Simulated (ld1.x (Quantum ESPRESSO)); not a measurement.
## cerium: PAW pseudisation with PBE, scalar-relativistic reference atom.

cerium (Ce), PAW, made with ld1.x (Quantum ESPRESSO) 7.5 (PBE, scalar-relativistic). Core [Kr] 4d10 4f1, reference 5s2 5p6 5d1.5 6s1.5 6p0. Waves: 5s (bound): rcut 2.05, rcutus 2.70 bohr; 6s (bound): rcut 2.05, rcutus 2.70 bohr; 5p (bound): rcut 3.35, rcutus 3.70 bohr; 6p (bound, empty): rcut 3.35, rcutus 3.70 bohr; 5d (bound): rcut 2.70, rcutus 2.85 bohr; 5d channel at 1 Ry: rcut 2.70, rcutus 2.85 bohr. Local part: all-electron potential smoothed inside 2.75 bohr (lloc = -1). Core correction: a·sin(br)/r model core inside 1.45 bohr. Augmentation charge: PSQ, inside the norm-conserving radii.

All-electron outer shells of the reference configuration (PBE, scalar-relativistic, ld1.x):

```json
{"shell": "4d", "level (eV)": "-109.62", "outermost node (bohr)": "0.31", "outermost maximum (bohr)": "0.66"}
{"shell": "5s", "level (eV)": "-39.75", "outermost node (bohr)": "0.75", "outermost maximum (bohr)": "1.37"}
{"shell": "5p", "level (eV)": "-22.45", "outermost node (bohr)": "0.81", "outermost maximum (bohr)": "1.55"}
{"shell": "4f", "level (eV)": "-4.54", "outermost node (bohr)": "–", "outermost maximum (bohr)": "0.71"}
{"shell": "6s", "level (eV)": "-3.46", "outermost node (bohr)": "1.82", "outermost maximum (bohr)": "3.82"}
{"shell": "5d", "level (eV)": "-2.56", "outermost node (bohr)": "0.92", "outermost maximum (bohr)": "2.18"}
{"shell": "6p", "level (eV)": "-1.19", "outermost node (bohr)": "2.17", "outermost maximum (bohr)": "5.03"}
```

Question: Is the overlap operator S = 1 + Σ q|β⟩⟨β| positive definite (Bessel basis up to 400 Ry)?

Answer: No: its lowest eigenvalue is -1.220, in the p channel, so the generalised eigenproblem breaks down once the basis is large enough.

Its largest configuration-test error is -18 meV (5s2 5p6 5d1 6s1 6p0). Test run stopped at test 3 of 7 (negative rho).

The ghost test of this file was not conclusive. Its overlap operator is not positive definite in a basis up to 400 Ry (lowest eigenvalue p -1.22), so the file is unfit for use: the generalised eigenproblem breaks down once the basis is large enough, and its test numbers describe a broken file.

Run time: the run behind this took 2 s of wall time on one thread (processor not recorded).
